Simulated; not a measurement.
`SB(Cl)Cl` + silanol → `[SiH3]OB(S)Cl` + HCl at 700 K and 1 bar (ligand exchange at a B–Cl bond).

Isolated molecules relaxed with PBE0-D4/def2-TZVP; ΔE leaves out vibrations. CCSD(T)/CBS is the MP2 limit (def2-TZVPP, def2-QZVPP) plus CCSD(T) − MP2 in def2-TZVPP, frozen cores. This one scheme is used for every species. Each species was taken in one conformer, which may not be the lowest.

```csv
species,CCSD(T)/CBS energy (Eh),H − E (kJ/mol),S (J/(mol·K))
`SB(Cl)Cl`,-1342.83724,92.6,381.3
`O[SiH3]`,-366.69042,144.6,321.7
`[SiH3]OB(S)Cl`,-1249.16418,197.0,491.4
HCl,-460.38127,38.4,211.8
```

H − E and S are ideal-gas, rigid-rotor, harmonic terms from PBE0-D4/def2-TZVP, for one conformer and one mirror image of each species. 1 Eh = 2625.50 kJ/mol, R = 8.31446 J/(mol·K).

Problem. By hand: ΔE, ΔH, ΔS and ΔG.

Solution. ΔE = (-1249.16418) + (-460.38127) − (-1342.83724) − (-366.69042) = -0.01779 Eh = -46.7 kJ/mol. Δ(H − E) = 197.0 + 38.4 − 92.6 − 144.6 = -1.8, so ΔH = -48.5 kJ/mol. ΔS = 491.4 + 211.8 − 381.3 − 321.7 = 0.2 J/(mol·K). ΔG = -48.5 − 700 × (0.2)/1000 = -48.6 kJ/mol.

Problem. By hand: the equilibrium constant, and the temperature at which ΔG would vanish if ΔH and ΔS stayed fixed.

Solution. log₁₀ K = −ΔG/(RT ln 10) = 3.6. ΔH and −TΔS have one sign here, so there is no such temperature. One of them is within its doubt of zero, so this could turn.

The number of gas molecules stays the same, so ΔS is small and ΔH decides. A doubt of 5 kJ/mol in ΔE shifts log₁₀ K by 0.4 here. Other conformers and mirror images would add mixing entropy, several J/(mol·K) or more a flexible species. Modes under 60 cm⁻¹, often nearly free rotors, make the harmonic entropy too high. These are equilibria of isolated gas molecules and say nothing of rates. Largest T1 diagnostic: 0.012 (customary marks: 0.02 for closed shells, 0.045 for open ones).

Wall-clock times of runs on species here (2 to 9 atoms): CCSD(T)/def2-QZVPP single point, 0.95 s on 2 threads; MP2/def2-QZVPP single point (3 runs), 4.3 to 20 s each on 2 to 4 threads; PBE0-D4/def2-TZVP relaxation (4 runs), 0.65 to 34 s each on 2 to 4 threads; PBE0-D4/def2-TZVP vibrational analysis (4 runs), 1.5 s to 2.2 min each on 2 to 4 threads. The processor was Arm Neoverse V1 (where recorded). Some hosts were shared, so the times are rough. The program was a development build.
